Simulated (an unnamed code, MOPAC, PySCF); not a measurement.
C3H8GeO3, SMILES `[OH][Ge]([OH])([CH2]C=C)[OH]`, neutral singlet in the gas phase. 

Cartesian coordinates (Å):
```xyz
15

C      2.5930    -0.3434     0.2633
C      1.4249    -0.8558    -0.1358
C      0.4182    -0.1509    -0.9902
Ge    -1.2075     0.2534     0.0132
O     -2.4440     0.7296    -1.1738
O     -1.7556    -1.1621     0.9344
O     -1.0502     1.5022     1.2783
H      2.9133     0.6596    -0.0389
H      3.2716    -0.9082     0.9077
H      1.1378    -1.8587     0.2021
H      0.8118     0.7910    -1.4035
H      0.0853    -0.7772    -1.8348
H     -3.3392     0.6644    -0.8138
H     -1.8700    -0.9423     1.8695
H     -0.9893     2.3984     0.9222
```
Charge 0, multiplicity 1.

All levels are single points at this geometry (B3LYP-D3(BJ)/def2-SVP); Pople sets use spherical d functions. Orbital energies aren't observables, and empty levels follow the basis.

| level | HOMO (eV) | LUMO (eV) | gap (eV) | dipole (D) | vertical IE, Delta-SCF (eV) |
|---|---|---|---|---|---|
| B3LYP-D3(BJ)/def2-TZVP in the unnamed code | -7.08 | -0.43 | 6.65 | 1.16 | 9.25 |
| CAM-B3LYP-D3(BJ)/def2-TZVP in the unnamed code | -8.61 | 0.84 | 9.45 | 1.20 | – |
| PBE-D3(BJ)/def2-TZVP in the unnamed code | -6.17 | -1.11 | 5.06 | 1.12 | 8.93 |
| PBE/6-31G* in PySCF | -5.83 | -0.66 | 5.17 | 1.20 | 8.68 |
| HF/6-31G* in PySCF | -9.54 | 4.05 | 13.59 | 1.38 | 8.15 |
| AM1 in MOPAC | -9.73 | 0.19 | 9.93 | 1.37 | – |
| PM3 in MOPAC | -9.60 | 0.08 | 9.68 | 1.06 | – |
| PM6 in MOPAC | -9.89 | -0.06 | 9.83 | 1.26 | – |
| PM7 in MOPAC | -9.72 | -0.35 | 9.37 | 1.70 | – |

The unnamed code is a first-principles code.
